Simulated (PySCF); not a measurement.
## Electron correlation in Ar (argon, neutral)

[Ar], closed-shell 1S. Calculation: PySCF 2.14, in aug-cc-pV(5+d)Z (8s7p6d4f3g2h, 136 functions); no relativity, point nucleus. Frozen: [Ne]; 8 electrons correlated.

```json
{"level": "CCSD", "correlation energy (mhartree)": "-257.36"}
{"level": "(T)", "correlation energy (mhartree)": "-9.51"}
{"level": "CCSD(T)", "correlation energy (mhartree)": "-266.87"}
```

Diagnostics: T1 = 0.0025, D1 = 0.0036, largest double amplitude 0.035.

Cost of the coupled-cluster step: 23 s of wall time on 2 threads of Neoverse-V1 (shared host), for 8 correlated electrons.
